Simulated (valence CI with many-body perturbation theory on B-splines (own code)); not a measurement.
## Sensitivity of CI+MBPT for No⁸⁹⁺

Calculated by relativistic CI+MBPT: three valence electrons over a frozen Dirac-Fock core [Ne], a basis of 6 s, 6 p, 5 d, 3 f, 1 g functions for each j, with the one-electron correlation potential Σ1, the two-electron term Σ2, the three-electron term Σ3, Breit, model QED; selected CI, second order for the rest, scaled by the run's own slope (own B-spline code, finite nucleus).

The last digits are not significant, and no measured levels were compared; by estimate large intervals hold to a few tenths of a per cent, small ones and those within an open d or f shell to about a per cent.

The reference run has the lowest level (3s^2 3p1/2) J=1/2 and an ionisation energy of 15176.6 eV. Its largest variational space holds 2877 state functions.

Levels are named by their leading jj configuration (3d3/2^4 stands for four electrons in 3d with j = 3/2), which in mixed levels can hold well under half, so a name can repeat and another be missing. Letters in brackets count levels of one name in rising energy.

Changed runs:
A. box radius (bohr) 0.93653 → 1.37
B. correlating orbitals by l 3 3 3 2 1 → 4 4 0 0 0
C. orbitals per symmetry with explicit Σ2 and valence Breit (the others get mean screening factors) 5 → 7; QED terms on → off
D. closed core [Ne] → [Ne] 3s1 (bad on purpose)

Excitation energies of the reference run in cm⁻¹, and shifts in cm⁻¹:

```csv
Level,Reference,A,B,C
(3s 3p1/2^2) J=1/2,2344370,-0.6,+313,+115279
(3s^2 3p3/2) J=3/2,14545100,-0.8,+89,-821
(3s 3p1/2 3p3/2) J=3/2 [a],16483500,-1.4,-1080,+111592
(3s 3p1/2 3p3/2) J=5/2,16715900,-1.4,+51,+112960
(3s 3p1/2 3p3/2) J=3/2 [b],16889500,-1.4,+467,+83865
(3s 3p1/2 3p3/2) J=1/2,17086200,-1.4,+896,+113473
(3s^2 3d3/2) J=3/2,17481600,-1.3,+3067,+64131
(3s 3p1/2 3d3/2) J=3/2 [a],19014500,-1.8,+488,+151750
(3s 3p1/2 3d3/2) J=5/2,19265800,-1.7,+1810,+146842
(3p1/2^2 3p3/2) J=3/2,19284300,-1.9,+1140,+195684
(3s 3p1/2 3d3/2) J=1/2,19624900,-1.7,+3073,+146805
(3s 3p1/2 3d3/2) J=3/2 [b],19803600,-1.8,+3074,+172716
Ionisation energy (eV),15176.6,-0.0003,-0.19,+3.5
```

Run D: It gave no result: the perturbation theory needs a core of closed shells. The program said: "the core must hold closed shells only".

Timing: 3 of the runs behind this needed 7.2 to 7.6 s of wall time each, on one thread of Arm Neoverse V2. The hosts were shared with other jobs.
